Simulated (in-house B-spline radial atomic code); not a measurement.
How numerical settings move a run on Md, [Rn] 5f13 7s2. Computed with a B-spline radial code for spherical atoms: Dirac-Hartree-Fock, average of configuration, Fermi nucleus of rms radius 5.89206 fm.

Command:
```bash
python run_scf.py task.json out
```
Settings of the sound reference run:
```
Z                101
electrons        101
configuration    [Rn] 5f13 7s2
hamiltonian      dirac
method           hf
spin_polarised   False
nucleus          fermi
rms_radius       5.892057
mass_number      258
atomic_mass      258.0984
speed_of_light   137.036
knot_spacing     0.22
spline_order     8
gauss_points     12
box_radius       50
max_iterations   70
damping          0.5
damped_steps     3
diis_vectors     10
tolerance        1e-08
start            Thomas-Fermi
```

Cost of the run: 1.6 s on 1 thread of AMD EPYC 9R45 96-Core Processor (shared host).

It converges in 12 iterations to -35792.950991 hartree, with 7s1/2 at -5.62225 eV. The other runs change the listed settings, some to values that make no sense; their results aren't properties of the atom or ion. Radii are in bohr (the nuclear one in fm), a minus after a letter asks for a j subshell, and «unchanged» means within 1e-8 hartree. The run stops when the residual is below 10 × tolerance × max(1, Z/10), or a noise floor if that is larger, and the energy moves by less than 1e-8 × √|E| hartree; so very loose and very tight tolerances often act alike.

```tsv
changed settings	outcome
spline_order = 3, box_radius = 10, max_iterations = 75, damped_steps = 30	converged in 22 iterations, energy +1.60e+00 hartree from the reference, 7s1/2 level +1.3e-01 eV (the program warns: 7s1/2 reaches the box edge)
electrons = 109, configuration = [Rn] 5f13 7s2 9s2 9p6, max_iterations = 75	converged in 33 iterations to -35791.9230 hartree, a different physical problem (warning: 7s1/2 has a positive eigenvalue: unbound, held by the box)
knot_spacing = 0.4	converged in 12 iterations, energy +5.28e-02 hartree from the reference, 7s1/2 level +1.9e-04 eV
max_iterations = 12	converged in 12 iterations, energy unchanged
knot_spacing = 0.75	converged in 11 iterations, energy +8.74e+01 hartree from the reference, 7s1/2 level +3.9e-01 eV
knot_spacing = 0.15	converged in 12 iterations, energy -4.93e-07 hartree from the reference
start = bare nucleus	converged in 16 iterations, energy unchanged, 7s1/2 level -1.1e-05 eV
knot_spacing = 2	converged in 12 iterations, energy +1.05e+04 hartree from the reference, 7s1/2 level +3.0e+00 eV (the program warns: 2s1/2 reaches the box edge; 3s1/2 reaches the box edge)
knot_spacing = 1	converged in 10 iterations, energy +1.23e+03 hartree from the reference, 7s1/2 level +2.6e-01 eV (the program warns: 5s1/2 reaches the box edge; 5p1/2 reaches the box edge)
knot_spacing = 0.1	converged in 12 iterations, energy +3.81e-07 hartree from the reference
max_iterations = 5	not converged after 5 iterations, last residual 2.8e-02, last energy +2.56e-02 hartree from the reference
max_iterations = 3	not converged after 3 iterations, last residual 3.6e-01, last energy +4.98e+00 hartree from the reference
electrons = 102, configuration = [Rn] 5f13 7s2 8s-1, max_iterations = 60	stopped with error: j subshells need the Dirac Hamiltonian and l > 0
knot_spacing = 0.3	converged in 12 iterations, energy +3.48e-04 hartree from the reference, 7s1/2 level +3.8e-06 eV
spin_polarised = True	stopped with error: spin polarisation is not served with the Dirac Hamiltonian
```

(1) What happens with knot_spacing = 1.4?

(2) What happens with box_radius = 200, max_iterations = 50, diis_vectors = 2, start = bare nucleus?

(3) What happens with max_iterations = 8?

(4) What happens with gauss_points = 5, first_knot = 9.9e-06, max_iterations = 100, start = bare nucleus?

## Answers

(1) Converged in 11 iterations, energy +1.87e+03 hartree from the reference, 7s1/2 level -2.1e-01 eV (the program warns: 4p1/2 reaches the box edge; 4d3/2 reaches the box edge).

(2) Converged in 22 iterations, energy unchanged, 7s1/2 level -3.4e-06 eV.

(3) Not converged after 8 iterations, last residual 1.4e-03, last energy +1.06e-04 hartree from the reference.

(4) Converged in 15 iterations, energy +7.57e-06 hartree from the reference, 7s1/2 level +5.2e-07 eV.
